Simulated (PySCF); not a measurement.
The scaffold silaethenyl-X carries different groups X. Isolated molecules, 0 K electronic values unless said otherwise. One relaxed conformer stands for each flexible species; it need not be the lowest. Strings in code marks are SMILES.

The numbers are results of PBE-D3(BJ)/def2-TZVP // PBE0-D3(BJ)/def2-TZVP (PySCF), not measurements. Delta-SCF ions had no search for a lower state. 

| species | HOMO–LUMO gap (eV) | HOMO (eV) | vertical ionisation energy (Delta-SCF) (eV) |
|---|---|---|---|
| X = ethyl (`C=[SiH]CC` (C–Si–C–C torsion 1°)) | 3.78 | -5.24 | 8.30 |
| X = dimethylamino | 3.70 | -4.52 | 7.32 |
| X = acetyl | 2.63 | -5.69 | – |
| X = methylthio (`CS[SiH]=C` (C–Si–S–C torsion 0°)) | 3.62 | -5.13 | 7.96 |
| X = boryl (`B[SiH]=C`) | 2.23 | -6.06 | 8.98 |
| X = methylsulfinyl | 3.06 | -5.43 | – |
| X = siloxy (`C=[SiH]O[SiH3]` (C–Si–O–Si torsion 1°)) | 3.95 | -5.26 | 8.33 |
| X = cyclopropyl (`C=[SiH]C1CC1` (C–Si–C–C torsion 0°)) | 3.65 | -5.18 | 8.11 |
